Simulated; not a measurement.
Isolated molecules relaxed with PBE0-D4/def2-TZVP; ΔE leaves out vibrations. CBS: MP2 limit from def2 TZ/QZ plus the TZ coupled-cluster correction, frozen cores. Functionals use def2-TZVPP. B3LYP here is the variant with VWN-RPA as its local correlation; programs differ in this. For Ga outer-core shells are correlated without core-valence functions, which leaves a few kJ/mol of doubt a bond. Scalar relativity is left out up to krypton. Each species was taken in one conformer, which may not be the lowest.

Reaction (formal exchange of groups at a Ga–Zn bond): `[SiH3][CH2][Zn][GaH2]` + `CC(=O)F` → `C[C](=O)[GaH2]` + `[F][Zn][CH2][SiH3]`

```
             level  ΔE (kJ/mol)
             B3LYP         -6.8
SCS-MP2/def2-TZVPP        -19.7
SCS-MP2/def2-QZVPP        -26.8
    CCSD/CBS(def2)        -19.7
```

**Question.** What does CCSD(T)/CBS give? (An estimate is asked.)

**Answer.** Computed: -21.7 kJ/mol. The listed levels differ from it by 14.9, 2.0, -5.1, 2.0 kJ/mol.

Largest T1 diagnostic among the species: 0.017.

In def2-TZVPP, CCSD(T) changes the Hartree–Fock value by −19.4 kJ/mol (the triples alone add −2.0 kJ/mol) and MP2 changes it by −26.1 kJ/mol. From PBE to PBE0 (25 % exact exchange), in def2-TZVPP and without D4, ΔE moves by +8.1 kJ/mol.

CCSD(T)/CBS has its own doubt, a few kJ/mol and more with outer-core shells, so smaller differences from it don't rank the levels.

Wall-clock times of runs on species here (7 to 11 atoms): PBE0-D4/def2-TZVPP single point (4 runs), 1.1 to 3.8 s each on 2 to 4 threads, plus one NVIDIA H100 GPU for one of the runs; PBE0-D4/def2-TZVP vibrational analysis (3 runs), 36 s to 2.6 min each on 2 to 4 threads, plus one NVIDIA H100 GPU for one of the runs. They ran on various AMD EPYC, Arm Neoverse and Intel Xeon processors. The hosts and some GPUs were shared, and the program was a development build.
